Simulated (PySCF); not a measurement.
A species of formula C11H12 has this rotational fingerprint, computed with PBE0-D3(BJ)/def2-SVP geometry optimisation, gas phase (PySCF 2.14.0):

```
Rotational constants : A = 2505, B = 699.9, C = 646.9 MHz
Dipole components    : |μa| = 0.27 D, |μb| = 0.36 D, |μc| = 0.25 D
Inertial defect      : -142.63 u·Å²
κ                    : -0.94
```

**Question.** Which structure is it? (One computed conformer of each.)
A. `[CH:1]#[C:2][CH2:3][CH2:4][CH2:5][c:6]1[cH:7][cH:8][cH:9][cH:10][cH:11]1` with C2–C3–C4–C5 -60°, C3–C4–C5–C6 -61°, C4–C5–C6–C7 -81°
B. `[CH2:1]=[C:2]1[CH2:3][CH2:4][C@H:5]1[c:6]1[cH:7][cH:8][cH:9][cH:10][cH:11]1` with C4–C5–C6–C7 -113°, C1–C2–C3–C4 156°, C2–C3–C4–C5 16°, C3–C4–C5–C6 -140°, C1–C2–C5–C4 -156°
C. `[CH2:1]=[CH:2][c:3]1[cH:4][cH:5][c:6]([CH:7]2[CH2:8][CH2:9]2)[cH:10][cH:11]1` with C1–C2–C3–C4 176°, C5–C6–C7–C8 -37°
D. `[CH2:1]=[C:2]([CH3:3])[C:4](=[CH2:5])[c:6]1[cH:7][cH:8][cH:9][cH:10][cH:11]1` with C1–C2–C4–C5 167°, C2–C4–C6–C7 125°
E. `[CH2:1]=[CH:2][c:3]1[cH:4][cH:5][cH:6][c:7]([CH:8]2[CH2:9][CH2:10]2)[cH:11]1` with C1–C2–C3–C4 -1°, C6–C7–C8–C9 -34°

**Answer.** B. It is C=C1CC[C@H]1c1ccccc1, a near-prolate asymmetric top, point group C1. The candidates at the same level (rigid rotor, commonest isotopes):

```json
{"SMILES": "C=C1CC[C@H]1c1ccccc1", "A (MHz)": "2505", "B (MHz)": "699.9", "C (MHz)": "646.9", "μa (D)": "0.27", "μb (D)": "0.36", "μc (D)": "0.25", "Δ (u·Å²)": "-142.63", "point group": "C1", "rotor": "near-prolate asymmetric top"}
{"SMILES": "C=Cc1ccc(C2CC2)cc1", "A (MHz)": "3945", "B (MHz)": "544.8", "C (MHz)": "497.5", "μa (D)": "0.87", "μb (D)": "0.08", "μc (D)": "0.01", "Δ (u·Å²)": "-39.85", "point group": "near Cs", "rotor": "near-prolate asymmetric top"}
{"SMILES": "C=C(C)C(=C)c1ccccc1", "A (MHz)": "2449", "B (MHz)": "710.3", "C (MHz)": "620.0", "μa (D)": "0.25", "μb (D)": "0.04", "μc (D)": "0.02", "Δ (u·Å²)": "-102.74", "point group": "C1", "rotor": "near-prolate asymmetric top"}
{"SMILES": "C=Cc1cccc(C2CC2)c1", "A (MHz)": "2940", "B (MHz)": "603.0", "C (MHz)": "520.8", "μa (D)": "0.66", "μb (D)": "0.15", "μc (D)": "0.00", "Δ (u·Å²)": "-39.70", "point group": "–", "rotor": "near-prolate asymmetric top"}
{"SMILES": "C#CCCCc1ccccc1", "A (MHz)": "2142", "B (MHz)": "690.3", "C (MHz)": "584.8", "μa (D)": "0.08", "μb (D)": "0.59", "μc (D)": "0.24", "Δ (u·Å²)": "-103.87", "point group": "C1", "rotor": "asymmetric top"}
```

`C=Cc1cccc(C2CC2)c1` has C 19 % too low; `C#CCCCc1ccccc1` has A 15 % too low; `C=Cc1ccc(C2CC2)cc1` has A 57 % too high; `C=C(C)C(=C)c1ccccc1` has C 4 % too low. No structure here is proved a minimum.

Run times: 5 timed runs behind this (PBE0-D3(BJ)/def2-SVP geometry optimisation; inputs of 23 atoms) took 3.3 to 6.9 min of wall time each (median 6.8 min), on one thread of Arm Neoverse V1 (where recorded). Some hosts were shared, so the times are rough.
